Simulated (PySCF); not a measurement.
Two-component Hartree-Fock for Pa⁵⁶⁺ (protactinium, charge +56)

Start: [Ar] 3d10 4s2 4p5; 4p1/2 filled at m_j = -1/2, +1/2; 4p3/2 filled at m_j = -1/2, +1/2, +3/2. Calculated with PySCF 2.14 in an uncontracted even-tempered set (16 s from 9.2 bohr⁻², ratio 2.8; 14 p from 12 bohr⁻², ratio 2.8; 8 d from 21 bohr⁻², ratio 2.8; 4 f from 53 bohr⁻², ratio 3): generalised Hartree-Fock with the X2C-1e Hamiltonian and a Gaussian nucleus; one run each with spin-orbit coupling (SO) switched off, then screened by Boettger's factors.

```tsv
spinor shell	electrons	ε, spin-free (eV)	ε, screened SO (eV)	weight of nominal j (screened SO)	rms radius, screened SO (bohr)
1s1/2	2	-116494.8	-116417.5	1.000	0.0155
2s1/2	2	-24440.5	-24414.2	1.000	0.0628
2p1/2	2	-20960.7	-23633.8	1.000	0.0527
2p3/2	4	-20960.7	-19996.6	1.000	0.0621
3s1/2	2	-8454.6	-8444.4	1.000	0.159
3p1/2	2	-7461.9	-8102.2	1.000	0.150
3p3/2	4	-7461.9	-7221.4	1.000	0.168
3d3/2	4	-6594.1	-6697.3	1.000	0.145
3d5/2	6	-6594.1	-6516.5	1.000	0.149
4s1/2	2	-3987.9	-3984.4	1.000	0.332
4p1/2	2	-3632.4	-3840.4	1.000	0.322
4p3/2	3	-3632.4	-3553.3	1.000	0.345
```

```tsv
quantity	spin-free	screened SO
E (hartree)	-24705.65571	-24786.98371
M_J	3/2	3/2
⟨J²⟩	3.750	3.750
⟨L²⟩	2.000	2.175
⟨S²⟩	0.750	0.926
```

Each row is a mean over spinors that exchange with the open shell spreads, by up to 16.589 eV (4s1/2).

Breit and QED terms are absent; they matter most for the inner s and p1/2 levels.

Densities and radii are taken from the X2C orbitals without a picture-change correction, which distorts them close to the nucleus.

Without spin-orbit coupling the j labels of p, d and f shells carry no meaning; the spin-free column gives the mean over the occupied spinors of each nl shell.

Time and hardware: of two timed runs behind this, the shorter took 4.6 s of wall time and the longer 4.7 s, on one thread of Intel Xeon 6975P-C. The hosts were shared, so the times are rough. Work shared with other runs, such as the integrals, isn't counted.
